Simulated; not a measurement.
Consider the ligand exchange at the In–O bond: `CC[O][In]([F])[F]` + `N=C=O` → `O=C=[N][In]([F])[F]` + `CCO`.

Computed with an electronic-structure code on PBE0-D4/def2-TZVP structures; ΔE is electronic, products minus reactants. CBS: MP2 limit from def2 TZ/QZ plus the TZ coupled-cluster correction, frozen cores. This one scheme is used for every species. DFT in def2-TZVPP. HSE06 is defined as in plane-wave codes. Elements past krypton have def2 core potentials. For In outer-core shells are correlated without core-valence functions, which leaves a few kJ/mol of doubt a bond. One conformer a species, not always the lowest.

```
             level  ΔE (eV)
         r2SCAN-D4    -0.21
          HSE06-D4    -0.30
      CAM-B3LYP-D4    -0.27
         CAM-B3LYP    -0.30
       HF/def2-SVP    -0.53
SCS-MP2/def2-TZVPP    -0.34
    MP2/def2-QZVPP    -0.30
      HF/CBS(def2)    -0.57
```

(1) What does CCSD(T)/CBS give? (Estimate.)

Largest T1 diagnostic among the species: 0.018.

Results:

(1) The program gave: -0.28 eV. The listed levels differ from it by 0.07, -0.02, 0.01, -0.02, -0.25, -0.06, -0.02, -0.29 eV.

From PBE to PBE0 (25 % exact exchange), in def2-TZVPP and without D4, ΔE moves by −0.13 eV. In def2-TZVPP, CCSD(T) changes the Hartree–Fock value by +0.25 eV (the triples alone add +0.05 eV) and MP2 changes it by +0.25 eV.

CCSD(T)/CBS has its own doubt, a few kJ/mol and more with outer-core shells, so smaller differences from it don't rank the levels.

Wall-clock times of runs on species here (4 to 11 atoms): PBE0-D4/def2-TZVPP single point (4 runs), 1.1 to 4 s each; r2SCAN-D4/def2-TZVPP single point (4 runs), 2.4 to 6.5 s each; PBE0-D4/def2-TZVP relaxation (4 runs), 13 to 71 s each; CCSD(T)/def2-TZVPP single point (4 runs), 3.2 s to 9.4 min each. They ran on 2 to 4 threads of Arm Neoverse V1 or Arm Neoverse V2 (where recorded). Some hosts were shared, and the program was a development build.
